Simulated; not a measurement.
Process, species as SMILES: C[SiH](C)O[SiH3] → C[SiH]O[SiH3] + [CH3] (CH3) (the C-Si bond at the site shown breaks; other sites are not compared here)
Geometries: B3LYP-D3(BJ)/def2-TZVP minima from the program, one conformer each, not searched for the lowest.
Geometry of the first species:
```
Si
O 1 1.6475
Si 2 1.6313 1 147.77
H 3 1.4789 2 108.79 1 179.84
H 1 1.4826 2 106.50 3 179.40
H 3 1.4833 4 109.28 2 -120.70
H 3 1.4833 4 109.28 6 -118.60
C 1 1.8675 5 109.88 2 -118.69
H 8 1.0918 1 111.11 5 59.43
H 8 1.0927 9 107.97 1 -122.11
H 8 1.0928 9 107.90 10 -116.28
C 1 1.8675 5 109.88 2 118.71
H 12 1.0918 1 111.11 5 -59.47
H 12 1.0927 13 107.97 1 122.12
H 12 1.0928 13 107.90 14 116.27
```
Charge 0, spin multiplicity 1.

Wanted: bond dissociation energy (electronic energy difference), in kcal/mol. Valence correlation only, unless marked. UHF or UKS for open shells. Spin-orbit coupling is left out. No relativistic terms. CBS(X,Y): correlation extrapolated as X^-3; Hartree-Fock from the larger set. [CCSD(T)-MP2]/basis is that difference in the basis named.

```tsv
level	program	bond dissociation energy (kcal/mol)
HF/STO-3G	unnamed code	98.9
PBE-D4/def2-TZVPD	unnamed code + dftd4	93.1
r2SCAN-D4/def2-TZVPD	unnamed code + dftd4	89.8
B3LYP-D3(BJ)/def2-TZVPD	unnamed code + dftd3	92.3
B2PLYP/def2-TZVPD	unnamed code	92.5
RPA@PBE/cc-pV(Q+d)Z	unnamed code	93.2
CCSD/6-31G*	unnamed code	90.7
RI-MP2/CBS(cc-pV(T+d)Z,cc-pV(Q+d)Z)+[CCSD(T)-MP2]/cc-pV(D+d)Z	unnamed code	98.0
RI-MP2/CBS(aug-cc-pV(T+d)Z,aug-cc-pV(Q+d)Z)+[CCSD(T)-MP2]/aug-cc-pV(T+d)Z	unnamed code	97.8
CCSD(T)/CBS(cc-pV(T+d)Z,cc-pV(Q+d)Z)	unnamed code	97.7
```
